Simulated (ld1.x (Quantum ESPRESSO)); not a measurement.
**Pseudopotential generation for lithium (Li): PAW, PBE, non-relativistic.**

The input file (ld1.x (Quantum ESPRESSO) 7.5):

```
&input
   title='Li', zed=3., rel=0, dft='PBE', iswitch=3,
   config='[He] 2s0 2p0',
   nld=2, rlderiv=4.70, eminld=-6.0, emaxld=5.0, deld=0.02
 /
 &inputp
   pseudotype=3, lpaw=.true., tm=.true., lloc=-1, rcloc=2.35,
   nlcc=.false.,
   which_augfun='BESSEL', rmatch_augfun=1.05,
   file_pseudopw='Li.UPF', file_wfcaegen='ae.wfc', file_wfcncgen='nc.wfc', file_beta='beta', file_chi='chi', file_wfcusgen='us.wfc'
 /
4
1S  1  0   2.00   0.00  1.05  1.15  0.0
2S  2  0   0.00   0.00  1.05  1.15  0.0
2P  2  1   0.00   0.00  3.25  4.35  0.0
2P  2  1   0.00   3.40  3.25  4.35  0.0
 &test
   configts(1)='1s2 2s0 2p0'
 /
```

Command:

```bash
ld1.x < Li.in > Li.out
```

Resulting log (shortened: banner, matrices, multipoles, cross overlaps and the repeated all-electron block are left out):

```
Program LD1 v.7.5
     --------------------------- All-electron run ----------------------------

     Li

     atomic number is  3.00
     dft =PBE   lsd =0 sic =0 latt =0  beta=0.20 tr2=1.0E-14
     Exchange-correlation= PBE
                           (   1   4   3   4   0   0   0)
     mesh =1017 r(mesh) =  99.62247 a.u. xmin = -7.00 dx = 0.01250
     1 Ry =  13.60569312 eV

     n l     nl                  e(Ry)          e(Ha)          e(eV)
     1 0     1S 1( 2.00)        -4.4400        -2.2200       -60.4094
     2 0     2S 1( 0.00)        -0.4992        -0.2496        -6.7914
     2 1     2P 1( 0.00)        -0.3490        -0.1745        -4.7489

     final scf error:  3.7E-15 reached in  24 iterations

     Etot =     -14.513626 Ry,      -7.256813 Ha,    -197.467948 eV

     Ekin =      14.430368 Ry,       7.215184 Ha,     196.335163 eV
     Encl =     -32.178917 Ry,     -16.089458 Ha,    -437.816465 eV
     Eh   =       6.557256 Ry,       3.278628 Ha,      89.216019 eV
     Exc  =      -3.322335 Ry,      -1.661167 Ha,     -45.202665 eV

     normalization and overlap integrals

     s(1S/1S) =  1.000000  <r> =   0.5790  <r2> =    0.4599  r(max) =   0.3593
     s(2S/2S) =  1.000000  <r> =   3.1883  <r2> =   12.1237  r(max) =   2.5254
     s(2P/2P) =  1.000000  <r> =   3.4358  <r2> =   14.6903  r(max) =   2.5254

     ------------------------ End of All-electron run ------------------------

     --------------------- Generating PAW atomic setup --------------------

      Generating local potential from pseudized AE potential:
      Matching radius rcloc =   2.3500

      Local pseudo, rcloc= 2.343 Estimated cut-off energy=     4.19 Ry

      Computing core charge for PAW:
      Integrated core pseudo-charge :   0.00
      Wfc-us  1S rcutus= 1.163  Estimated cut-off energy=    37.84 Ry
      Wfc-us  2S rcutus= 1.163  Estimated cut-off energy=    82.49 Ry
      Wfc-us  2P rcutus= 4.377  Estimated cut-off energy=     4.14 Ry
      Wfc-us  2P rcutus= 4.377  Estimated cut-off energy=     4.92 Ry

     Required augmentation: BESSEL   radius:    1.050000
     Suggested rho cutoff for augmentation:  49.17 Ry

     Estimated PAW energy =  -14.513626 Ryd

     ------------------- End of pseudopotential generation -------------------

     Computing logarithmic derivative in   4.68871
     Computing logarithmic derivative in   4.68871
     Computing the partial wave expansion
     R is outside the sphere for l=    0 j= 0.00
     R is outside the sphere for l=    0 j= 0.00
     R is outside the sphere for l=    1 j= 0.00
     R is outside the sphere for l=    1 j= 0.00

     ---------------------- Testing the pseudopotential ----------------------

     Li

     atomic number is  3.00   valence charge is  3.00
     dft = SLA  PW   PBX  PBC   lsd =0 sic =0 latt =0  beta=0.20 tr2=1.0E-14
     mesh =1017 r(mesh) =  99.62247 xmin = -7.00 dx = 0.01250

     n l     nl             e AE (Ry)        e PS (Ry)    De AE-PS (Ry)
     1 0     1S   1( 2.00)       -4.44001       -4.44001        0.00000
     2 0     2S   1( 0.00)       -0.49916       -0.49916        0.00000
     2 1     2P   1( 0.00)       -0.34904       -0.34904        0.00000

     eps = 2.1E-17  iter =  1

     Etot =     -14.513626 Ry,      -7.256813 Ha,    -197.467948 eV
     Etotps =   -14.513626 Ry,      -7.256813 Ha,    -197.467946 eV

     Ekin =      14.430380 Ry,       7.215190 Ha,     196.335320 eV
     Encl =     -32.178928 Ry,     -16.089464 Ha,    -437.816621 eV
     Ehrt =       6.557256 Ry,       3.278628 Ha,      89.216019 eV
     Ecxc =      -3.322335 Ry,      -1.661167 Ha,     -45.202665 eV

     ---------------------- End of pseudopotential test ----------------------
```

Generation and configuration tests took about 0.92 s on one core of a shared server CPU.

Transferability test of the new file with ld1.x, input:

```
&input
   title='Li', zed=3., rel=0, dft='PBE', iswitch=2,
   config='[He] 2s0 2p0'
 /
 &test
   file_pseudo='Li.UPF', nconf=5,
   configts(1)='1s2 2s0 2p0',
   configts(2)='1s2 2s1 2p0',
   configts(3)='1s2 2s0.5 2p0',
   configts(4)='1s2 2s0 2p1',
   configts(5)='1s1 2s1 2p0'
 /
```

```bash
ld1.x < Li.test.in > Li.test.out
```

Pseudopotential blocks of its output, shortened (energy terms left out; the distinct warnings before each block abridged to one line each):

```
     ---------------------- Testing the pseudopotential ----------------------

     n l     nl             e AE (Ry)        e PS (Ry)    De AE-PS (Ry)
     1 0     1S   1( 2.00)       -4.44001       -4.44001       -0.00000
     2 0     2S   1( 0.00)       -0.49916       -0.49916       -0.00000
     2 1     2P   1( 0.00)       -0.34904       -0.34904       -0.00000

     eps = 1.2E-16  iter =  1

     Etot =     -14.513627 Ry,      -7.256813 Ha,    -197.467953 eV
     Etotps =   -14.513626 Ry,      -7.256813 Ha,    -197.467946 eV

     ---------------------- End of pseudopotential test ----------------------

          Warning: n=1, l=0 expected 0 nodes, found 1
     ---------------------- Testing the pseudopotential ----------------------

     n l     nl             e AE (Ry)        e PS (Ry)    De AE-PS (Ry)
     1 0     1S   1( 2.00)       -3.81092       -3.81066       -0.00026
     2 0     2S   1( 1.00)       -0.21124       -0.21123       -0.00001
     2 1     2P   1( 0.00)       -0.08013       -0.09555        0.01543  !

     eps = 2.8E-15  iter =  9

     Etot =     -14.902896 Ry,      -7.451448 Ha,    -202.764226 eV
     Etotps =   -14.902887 Ry,      -7.451443 Ha,    -202.764102 eV
     dEtot_ae =      -0.389269 Ry
     dEtot_ps =      -0.389260 Ry,   Delta E=      -0.000009 Ry

     ---------------------- End of pseudopotential test ----------------------

          ---------------------- Testing the pseudopotential ----------------------

     n l     nl             e AE (Ry)        e PS (Ry)    De AE-PS (Ry)
     1 0     1S   1( 2.00)       -4.09784       -4.09769       -0.00015
     2 0     2S   1( 0.50)       -0.39268       -0.39267       -0.00001
     2 1     2P   1( 0.00)       -0.24583       -0.25487        0.00904  !

     eps = 1.5E-16  iter =  9

     Etot =     -14.752332 Ry,      -7.376166 Ha,    -200.715703 eV
     Etotps =   -14.752329 Ry,      -7.376165 Ha,    -200.715662 eV
     dEtot_ae =      -0.238705 Ry
     dEtot_ps =      -0.238703 Ry,   Delta E=      -0.000003 Ry

     ---------------------- End of pseudopotential test ----------------------
```

The test run then stopped with an error in new_paw_hamiltonian: “negative rho”.
